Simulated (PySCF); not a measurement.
PySCF was given this input:
```python
from pyscf import gto, scf, mcscf, mp
import numpy

mol = gto.Mole()
mol.atom = '''
    Se   -0.060794    0.140841    0.359023
    F    -1.122867   -0.917145   -0.364992
    F     0.059901    1.135983   -0.970133
    F     1.292631   -0.750905   -0.021186
'''
mol.basis = 'cc-pvdz'
mol.charge = 1
mol.spin = 0
mol.verbose = 4
mol.build()

mf = scf.RHF(mol)
mf.kernel()
mc = mcscf.CASSCF(mf, 4, 4)
mc.fix_spin_(ss=0.0)
noons, natorbs = mcscf.addons.make_natural_orbitals(mp.MP2(mf).run())
mc.kernel(natorbs)
occ = numpy.linalg.eigvalsh(mc.fcisolver.make_rdm1(mc.ci, mc.ncas, mc.nelecas))[::-1]
ss = mc.fcisolver.spin_square(mc.ci, mc.ncas, mc.nelecas)[0]
print('natural occupations', occ.round(4), ' <S^2>', round(ss, 4))
```

Predict the SCF-reference HOMO-LUMO gap from CASSCF(4,4)/cc-pVDZ in PySCF.

17.19 eV

What is the computed SCF-reference Mulliken (on the basis functions themselves) charges in atom order (CASSCF(4,4)/cc-pVDZ)?

Se1 1.89, F2 -0.30, F3 -0.30, F4 -0.30

Estimate the number of basis functions that CASSCF(4,4)/cc-pVDZ returns for this input.

69

Give the SCF-reference HOMO energy at the level CASSCF(4,4)/cc-pVDZ.

-23.20 eV

Predict the nuclear repulsion energy from CASSCF(4,4)/cc-pVDZ.

344.3815 Eh
